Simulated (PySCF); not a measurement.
Spin-rotation constants: fac-Mn(NCS)(CO)3(H2AsCH2CH2AsH2) ([O+]#[C-]->[Mn]1(<-[C-]#[O+])(<-[C-]#[O+])([N]=C=S)<-[AsH2]CC[AsH2]->1, C$_{6}$H$_{8}$As$_{2}$MnNO$_{3}$S)

Geometry:
| atom | x (Å) | y (Å) | z (Å) |
| --- | --- | --- | --- |
| Mn1 | -1.005 | -0.972 | -0.397 |
| N2 | -0.588 | -0.582 | 1.457 |
| C3 | -0.484 | -0.560 | 2.639 |
| S4 | -0.255 | -0.428 | 4.188 |
| C5 | -1.193 | -1.152 | -2.161 |
| O6 | -1.316 | -1.282 | -3.295 |
| As7 | 1.569 | -0.845 | -0.458 |
| C8 | 2.013 | 1.092 | -0.485 |
| C9 | 0.995 | 1.908 | 0.309 |
| As10 | -0.842 | 1.555 | -0.351 |
| H11 | 2.259 | -1.208 | 0.807 |
| H12 | 2.764 | -1.261 | -1.273 |
| H13 | 3.029 | 1.243 | -0.098 |
| H14 | 2.001 | 1.406 | -1.540 |
| H15 | 1.019 | 1.616 | 1.367 |
| H16 | 1.213 | 2.982 | 0.244 |
| H17 | -1.565 | 2.358 | 0.664 |
| H18 | -0.907 | 2.691 | -1.345 |
| C19 | -2.775 | -0.967 | -0.144 |
| O20 | -3.908 | -0.977 | 0.019 |
| C21 | -1.005 | -2.742 | -0.152 |
| O22 | -1.018 | -3.876 | 0.003 |

Method used: GIAO BP86/def2-SVP (def2-TZVP on Mn) magnetisability, rotational g tensor and spin-rotation constants, non-relativistic, gas phase in PySCF 2.14.0. Geometry: GFN2-xTB.

The calculation is non-relativistic, which matters for the atoms heavier than Zn.

Q: Give the nuclear spin-rotation constants along the inertial axes (H = +C I·J) beside the isotropic shieldings.

A: Rotational constants 0.3420, 0.3132, 0.2813 GHz. A star marks the isotopologue with that one atom substituted, in its own axes.
| atom | isotope | Caa (kHz) | Cbb (kHz) | Ccc (kHz) | mean (kHz) | σ (ppm) |
| --- | --- | --- | --- | --- | --- | --- |
| Mn1 | 55Mn | 2.127 | 2.175 | 1.980 | 2.094 | -2534.4 |
| N2 | 14N | 0.012 | 0.030 | 0.026 | 0.023 | 156.5 |
| As7 | 75As | 0.492 | 0.381 | 0.390 | 0.421 | 1586.4 |
| As10 | 75As | 0.487 | 0.390 | 0.386 | 0.421 | 1586.7 |
| H11 | 1H | -0.002 | -0.033 | -0.019 | -0.018 | 28.1 |
| H12 | 1H | -0.028 | -0.017 | -0.006 | -0.017 | 26.9 |
| H13 | 1H | -0.020 | -0.016 | -0.021 | -0.019 | 28.9 |
| H14 | 1H | -0.010 | -0.022 | -0.032 | -0.022 | 30.6 |
| H15 | 1H | -0.006 | -0.024 | -0.030 | -0.020 | 30.1 |
| H16 | 1H | -0.035 | -0.007 | -0.018 | -0.020 | 29.1 |
| H17 | 1H | -0.016 | -0.032 | -0.007 | -0.018 | 27.6 |
| H18 | 1H | -0.025 | -0.012 | -0.013 | -0.017 | 27.1 |
| C3 | 13C* | 0.020 | 0.139 | 0.134 | 0.098 | 46.7 |
| S4 | 33S* | 0.034 | 0.056 | 0.055 | 0.048 | 711.4 |
| C5 | 13C* | 0.018 | 0.180 | 0.165 | 0.121 | -4.8 |
| O6 | 17O* | -0.013 | -0.157 | -0.146 | -0.105 | -36.4 |
| C8 | 13C* | 0.048 | 0.042 | 0.043 | 0.044 | 167.6 |
| C19 | 13C* | 0.206 | 0.092 | 0.104 | 0.134 | -16.8 |
| O20 | 17O* | -0.177 | -0.078 | -0.093 | -0.116 | -51.2 |

For the geometry as given, no vibrational averaging.

Run time: the PySCF run behind this (22 atoms in its input) took 6.9 min of wall time on one thread of Intel Xeon Platinum 8488C, with a peak memory of 2.1 GiB. The host was shared with other jobs, which can slow a run.
